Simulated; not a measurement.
Q: Isoelectronic series with 4 electrons, all held in the configuration [He] 2s2, which need not be the ground one along the series. All-electron calculation, non-relativistic Kohn-Sham, TPSS, spin-polarised, spherical densities, point nucleus; meta-GGA in the generalised Kohn-Sham scheme. Program: a radial shooting solver on a logarithmic mesh with Libxc functionals. Total energies (hartree) and orbital eigenvalues (eV):

ion,E (hartree),2s,1s
Cf94+,-11852.4321,-31081.29,-127359.1
Es95+,-12097.1160,-31735.02,-130005.4
Fm96+,-12344.2998,-32395.56,-132679.0
Md97+,-12593.9837,-33062.90,-135379.7
No98+,-12846.1676,-33737.04,-138107.6
Lr99+,-13100.8514,-34417.98,-140862.8
Rf100+,-13358.0353,-35105.73,-143645.1
Db101+,-13617.7192,-35800.28,-146454.7
Sg102+,-13879.9030,-36501.63,-149291.5
Bh103+,-14144.5869,-37209.79,-152155.4
Hs104+,-14411.7708,-37924.74,-155046.6
Mt105+,-14681.4547,-38646.51,-157965.1
Ds106+,-14953.6385,-39375.07,-160910.7
Rg107+,-15228.3224,-40110.44,-163883.5

Estimate the row of Cn108+.

A: E (hartree) -15505.5063; 2s -40852.61; 1s -166883.6.

Time and hardware: 15 timed runs behind this took 0.04 to 0.14 s of wall time each (median 0.04 s), on one thread (processor not recorded).
